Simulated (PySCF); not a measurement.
# Rn⁺ (radon, charge +1) across methods

[Xe] 4f14 5d10 6s1 6p6, 2S determinant (an excited configuration). Computed with PySCF 2.14 in aug-cc-pVQZ-PP with one added diffuse shell each of s, p, d, f, g type with ECP60MDF (8s8p6d4f3g, 117 functions), with a scalar-relativistic core potential.

```csv
method,E (hartree),mean ε 6s α (eV),mean ε 6p α (eV),mean ε 6p β (eV),Σ⟨r²⟩ (bohr²),⟨S²⟩
LDA,-287.3871,-32.251,-17.122,-16.603,59.79,0.751
UHF,-286.51626,-40.428,-21.651,-18.866,60.84,0.766
r2SCAN,-287.8335,-32.910,-17.455,-16.580,59.76,0.754
M06,-287.7141,-33.692,-17.856,-16.810,60.32,0.752
revPBE,-287.8005,-31.931,-16.941,-16.321,59.76,0.751
wB97X-V,-287.6778,-37.198,-20.690,-19.505,59.81,0.752
PBE,-287.7434,-31.974,-16.974,-16.373,59.81,0.751
PBE0,-287.7134,-34.360,-18.377,-17.301,59.84,0.753
```

Energies and moments cover only the electrons outside the core potential. Spin-orbit coupling, which splits the p, d and f shells strongly at this Z, is absent.
